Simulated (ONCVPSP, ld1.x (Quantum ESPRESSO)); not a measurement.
# Pseudopotentials across the periodic table

Generated with ld1.x 7.5 (TM, RRKJ, ultrasoft, PAW), atompaw 4.2 or ONCVPSP 4.0.1. The cutoff is in Ry: for ld1.x and atompaw files where the sum of valence levels is converged to 10 mRy in a Bessel basis, for ONCV files where the hardest occupied wave has 1 mHa per electron of residual kinetic energy. The error is the largest all-electron minus pseudo excitation energy over each file’s own test configurations (ionisations up to +4, promotions, holes and added fractions of an electron), all of which were solved. The labels leave out finer settings (local radius, basis sizes, second energies), which also bear on the numbers. Spin-polarised tests are not counted. The rows are a selection from randomly drawn settings: files with unsolved tests, undetermined cutoffs or missed reference levels are left out.

A true bound ghost makes a file unfit for plane-wave use even where its test errors are small: the radial tests pick states by their node count and pass the ghost by.

| element | potential | cutoff (Ry) | largest error (meV) | bound ghosts |
| --- | --- | --- | --- | --- |
| S | ONCV, PBE, scalar-relativistic, rc 0.80/0.65/0.85 (spd), local smoothed, core correction no, reference 2s2 2p6 3s2 3p4, qcut 9.7/23.6/11.3, projectors 2/2/1 | 397 | +237 | none |
| V | PAW, PBE, non-relativistic, rc 1.65/1.85/1.20/1.70 (spdf), local smoothed, core correction yes, reference 3s2 3p6 3d3 4s2 4p0 | 70 | +15 | none |
| Zn | ONCV, LDA (Perdew-Wang 92), scalar-relativistic, rc 1.25/1.00/0.75 (spd), local d, core correction yes, reference 3s2 3p6 3d10 4s2, qcut 9.9/12.6/16.7, projectors 2/2/0 | 261 | -15 | p |
| Nb | TM, PBE, fully relativistic, rc 1.50/1.95/1.80 (spd), local d, core correction no, reference 4s2 4p6 4d5 5s0 5p0 | 60 | +54 | none |
| W | ONCV, PBE, scalar-relativistic, rc 1.50/2.05/1.80/0.65 (spdf), local f, core correction yes, reference 4f14 5s2 5p6 5d4 6s1 6p1, qcut 6.8/8.2/5.3/24.4, projectors 2/2/1/0 | 540 | -8.3 | s, p, d |
| Bi | ONCV, PBE, scalar-relativistic, rc 1.75/2.25/1.40 (spd), local smoothed, core correction yes, reference 5d10 6s2 6p2.5, qcut 3.1/4/12, projectors 3/2/2 | 52 | -14 | s, p |
| Po | TM, PBEsol, scalar-relativistic, rc 1.90/2.30/1.40 (spd), local smoothed, core correction yes, reference 5d10 6s2 6p4 | 60 | -33 | none |

(1) Fill in the row for H: ONCV, revPBE, scalar-relativistic, rc 1.40/1.30 (sp), local smoothed, core correction no, reference 1s0.75, qcut 10.6/5.6, projectors 2/2.

## Answers

(1) cutoff 35 Ry, largest error +0.5 meV, bound ghosts: none.

Timing: 8 timed runs behind this needed 1.3 to 7 s of wall time each (median 4.1 s), on one thread (processor not recorded).
